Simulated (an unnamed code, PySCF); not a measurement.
Gas-phase reaction 2 R1 → P1, each structure at its B3LYP-D3(BJ)/def2-TZVP stationary point, reached from a drawn start (curvature not checked).
R1: H2 (SMILES [H][H]), charge 0, multiplicity 1.
P1, H4 (SMILES [H][H].[H][H]) (charge 0, multiplicity 1):
```json
[
 {"atom": "H", "x (Å)": "-0.3719", "y (Å)": "-1.9054", "z (Å)": "0.0000"},
 {"atom": "H", "x (Å)": "0.3719", "y (Å)": "-1.9054", "z (Å)": "0.0000"},
 {"atom": "H", "x (Å)": "-0.3719", "y (Å)": "1.9054", "z (Å)": "0.0000"},
 {"atom": "H", "x (Å)": "0.3719", "y (Å)": "1.9054", "z (Å)": "0.0000"}
]
```

P less R. No zero-point or thermal terms. One arrangement of each flexible species, with no search for the lowest. No counterpoise correction.

Run with the unnamed code (Gaussian orbitals); PySCF for the D3/D4 terms. Each number belongs to the level named beside it.

Problem. Give the reaction energy at the level r2SCAN-D4/def2-TZVPPD.

Solution. 0.1 kcal/mol

Problem. What reaction energy does HF/aug-cc-pVTZ give?

Solution. 0.0 kcal/mol

Problem. Predict the reaction energy from B3LYP-D3(BJ)/def2-TZVPPD.

Solution. 0.0 kcal/mol

The unnamed code is a first-principles code.
